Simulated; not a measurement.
Dispersion coefficients C6 (hartree bohr^6) between ground-configuration atoms and ions, from the Casimir-Polder integral (3/pi) of alpha_A(iw) alpha_B(iw). Calculated with a radial shooting solver on a logarithmic mesh with Libxc functionals: non-relativistic Kohn-Sham, LDA (Slater exchange, VWN5 correlation), spin-unpolarised, spherical densities, point nucleus. Response by self-consistent Sternheimer equations with the Hartree and adiabatic LDA kernel.

\begin{tabular}{lrrrrrrrr}
C6 & Be & B+ & C2+ & N3+ & O4+ & F5+ & Ne6+ & Mg8+ \\ \hline
Be & 263.8 &  &  &  &  &  &  &  \\
B+ & 83.95 & 29.17 &  &  &  &  &  &  \\
C2+ & 37.15 & 13.57 & 6.518 &  &  &  &  &  \\
N3+ & 19.66 & 7.419 & 3.641 & 2.065 &  &  &  &  \\
O4+ & 11.66 & 4.501 & 2.244 & 1.287 & 0.8099 &  &  &  \\
F5+ & 7.479 & 2.939 & 1.484 & 0.8589 & 0.5440 & 0.3675 &  &  \\
Ne6+ & 5.085 & 2.026 & 1.033 & 0.6027 & 0.3839 & 0.2605 & 0.1854 &  \\
Mg8+ & 2.663 & 1.084 & 0.5613 & 0.3312 & 0.2129 & 0.1455 & 0.1042 & 0.05912 \\
\end{tabular}

Static polarisabilities (bohr^3): Be ([He] 2s2) 43.80, B+ ([He] 2s2) 10.78, C2+ ([He] 2s2) 4.257, N3+ ([He] 2s2) 2.109, O4+ ([He] 2s2) 1.196, F5+ ([He] 2s2) 0.7435, Ne6+ ([He] 2s2) 0.4935, Mg8+ ([He] 2s2) 0.2495. The combination rule 2 Ca Cb / ((alpha_b/alpha_a) Ca + (alpha_a/alpha_b) Cb) gives 11.59 for O4+-Be, against 11.66 from the integral.

Run times: 8 timed runs behind this needed 0.11 s of wall time each, on one thread (processor not recorded).
